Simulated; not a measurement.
Computed with an electronic-structure code on PBE0-D4/def2-TZVP structures; ΔE is electronic, products minus reactants. CCSD(T)/CBS adds triple-zeta CCSD(T) − MP2 to the extrapolated MP2 energy (def2 sets, frozen cores). DFT in def2-TZVPP. For Ge outer-core shells are correlated without core-valence functions, which leaves a few kJ/mol of doubt a bond. Scalar relativity is left out up to krypton. One conformer a species, not always the lowest.

`C[SiH](O)O[SiH3]` + `[OH][GeH2][OH]` → `C[SiH](O)[O][GeH2][OH]` + `O[SiH3]`  (ligand exchange at the Si–O bond)

`C[SiH](O)O[SiH3]`:

Cartesian coordinates in Å:
```
C -0.629 -1.782 0.361
Si -0.809 0.032 0.673
O -1.975 0.564 -0.355
O 0.605 0.816 0.415
Si 1.746 1.175 -0.697
H -1.566 -2.303 0.569
H 0.151 -2.210 0.995
H -0.363 -1.968 -0.683
H -1.180 0.344 2.077
H -2.286 1.464 -0.253
H 1.998 0.010 -1.588
H 2.999 1.530 0.013
H 1.309 2.328 -1.528
```

`[OH][GeH2][OH]`:

Cartesian coordinates in Å:
```
O 1.374 0.701 -0.252
Ge 0.009 -0.182 0.462
O -1.535 0.456 -0.131
H 1.701 0.305 -1.062
H 0.136 -1.673 0.084
H 0.017 0.134 1.954
H -1.703 0.259 -1.055
```

`C[SiH](O)[O][GeH2][OH]`:

Z-matrix (Å, degrees):
```
C
Si 1 1.848
H 1 1.092 2 111.1
H 1 1.093 2 109.9 3 119.9
H 1 1.092 2 110.7 3 -120.6
O 2 1.663 1 106.4 3 -63.0
O 2 1.634 1 111.7 3 177.5
H 2 1.486 1 113.1 3 56.6
H 6 0.958 2 116.8 1 151.9
Ge 7 1.778 2 126.8 1 83.4
O 10 1.770 7 107.9 2 -15.4
H 10 1.529 7 108.9 2 -130.8
H 10 1.538 7 106.8 2 104.7
H 11 0.964 10 110.6 7 50.0
```

`O[SiH3]`:

Cartesian coordinates in Å:
```
O 0.593 0.607 -0.961
Si -0.142 -0.317 0.189
H 0.635 1.552 -0.815
H 0.541 -0.200 1.507
H -0.059 -1.713 -0.298
H -1.567 0.070 0.377
```

| level | ΔE (kJ/mol) |
| --- | --- |
| ωB97M-V | -6.8 |
| HF/CBS(def2) | 4.8 |

**Question.** What does CCSD(T)/CBS give? (Best estimate.)

**Answer.** The program gave: -4.7 kJ/mol. The listed levels differ from it by -2.1, 9.5 kJ/mol.

Largest T1 diagnostic among the species: 0.012.

In def2-TZVPP, CCSD(T) changes the Hartree–Fock value by −9.7 kJ/mol (the triples alone add −1.9 kJ/mol) and MP2 changes it by −9.6 kJ/mol. The D4 term adds −4.9 kJ/mol with B3LYP and −2.7 kJ/mol with PBE0; it sums over pairs of atoms, weighted by their polarisabilities, and B3LYP, whose exchange is more repulsive, gets the larger term.

B3LYP here is the variant with VWN-RPA as its local correlation; programs differ in this.

CCSD(T)/CBS has its own doubt, a few kJ/mol and more with outer-core shells, so smaller differences from it don't rank the levels.

Wall-clock times of runs on species here (6 to 14 atoms): PBE0-D4/def2-TZVPP single point (4 runs), 0.8 to 2.9 s each on 2 threads, plus one NVIDIA H100 GPU for 2 of the runs; B97M-V/def2-TZVPP single point (2 runs), 2.3 to 3.5 s each on 2 threads; wB97M-V/def2-TZVPP single point (4 runs), 2.9 to 8 s each on 2 threads, plus one NVIDIA H100 GPU for 2 of the runs; CCSD(T)/def2-TZVPP single point (4 runs), 5.5 to 15 s each on 2 threads, plus one NVIDIA H100 GPU for 2 of the runs; PBE0-D4/def2-TZVP vibrational analysis (2 runs), 22 to 27 s each on 2 threads; PBE0-D4/def2-TZVP relaxation (4 runs), 6 to 62 s each on 2 threads, plus one NVIDIA H100 GPU for 2 of the runs. The processor was AMD EPYC 7R13 (where recorded). Some hosts and some GPUs were shared with other jobs. The program was a development build.
